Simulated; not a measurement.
`[NH2][Zn][CH2][TeH]` + `CC(C)S` → `C[CH](C)[Zn][NH2]` + `SC[TeH]`  (formal exchange of groups at a Zn–C bond)

Program: an electronic-structure code. Geometries: PBE0-D4/def2-TZVP. ΔE: electronic, gas phase. CBS: MP2 limit from def2 TZ/QZ plus the TZ coupled-cluster correction, frozen cores. DFT in def2-TZVPP. Elements past krypton have def2 core potentials. For Te outer-core shells are correlated without core-valence functions, which leaves a few kJ/mol of doubt a bond. Scalar relativity is left out up to krypton. One conformer a species, not always the lowest.

`[NH2][Zn][CH2][TeH]`:

Cartesian coordinates in Å:
```
N -0.631 -1.622 -1.943
Zn -0.396 -0.474 -0.556
C -0.085 0.659 0.976
Te 2.018 0.962 1.260
H -1.552 -1.989 -2.128
H -0.184 -1.420 -2.825
H -0.486 0.206 1.883
H -0.545 1.634 0.820
H 1.861 2.044 2.513
```

`CC(C)S`:

Cartesian coordinates in Å:
```
C 0.153 -1.321 -0.020
C -0.542 0.026 0.056
C 0.338 1.095 0.675
S -1.201 0.541 -1.563
H -0.501 -2.083 -0.446
H 1.049 -1.257 -0.644
H 0.465 -1.647 0.978
H -1.454 -0.077 0.654
H 0.652 0.797 1.680
H 1.240 1.245 0.075
H -0.184 2.050 0.742
H -0.014 0.629 -2.186
```

`C[CH](C)[Zn][NH2]`:

```xyz
14

C     0.537    1.513   -0.680
C    -0.288    0.600    0.224
C    -1.671    0.355   -0.373
Zn    0.645   -1.066    0.632
N     1.492   -2.662    0.883
H     0.008    2.457   -0.870
H     1.508    1.767   -0.246
H     0.725    1.055   -1.656
H    -0.421    1.110    1.186
H    -1.613   -0.172   -1.330
H    -2.313   -0.237    0.286
H    -2.189    1.304   -0.565
H     1.086   -3.346    1.504
H     2.494   -2.677    1.005
```

`SC[TeH]`:

Cartesian coordinates in Å:
```
S 0.412 1.511 1.022
C 0.454 -0.070 0.175
Te -1.537 -0.840 -0.131
H -0.241 2.189 0.063
H 0.963 -0.002 -0.783
H 0.996 -0.750 0.829
H -1.047 -2.037 -1.176
```

| species | LDA (SPW92) energy (Eh) |
| --- | --- |
| `[NH2][Zn][CH2][TeH]` | -2139.20888 |
| `CC(C)S` | -514.86957 |
| `C[CH](C)[Zn][NH2]` | -1949.47060 |
| `SC[TeH]` | -704.59241 |

Work out ΔE.

ΔE = (-1949.47060) + (-704.59241) − (-2139.20888) − (-514.86957) = 0.01544 Eh = +40.5 kJ/mol. CCSD(T)/CBS gives +47.2 kJ/mol.

Largest T1 diagnostic among the species: 0.013.

From PBE to PBE0 (25 % exact exchange), in def2-TZVPP and without D4, ΔE moves by +5.8 kJ/mol. Leaving LDA and LC-ωPBE aside and taking each functional with its dispersion term where it has one, the values, not all of them listed here, spread over 12.7 kJ/mol, from BLYP-D4 to PBE-QIDH. LDA lies +3.6 kJ/mol from PBE without D4.

Wall times of runs on species here (7 to 14 atoms): BLYP-D4/def2-TZVPP single point (4 runs), 1.2 to 3.6 s each; LC-wPBE/def2-TZVPP single point (3 runs), 2.4 to 4.3 s each; PBE0-D4/def2-TZVPP single point (4 runs), 1.8 to 5.5 s each; PBE0-D4/def2-TZVP relaxation (4 runs), 10 to 61 s each; CCSD(T)/def2-TZVPP single point (2 runs), 59 to 68 s each; PBE0-D4/def2-TZVP vibrational analysis (4 runs), 85 s to 5.1 min each. They ran on 2 to 4 threads of Arm Neoverse V1 or Arm Neoverse V2 (where recorded). Some hosts were shared with other jobs. The program was a development build.
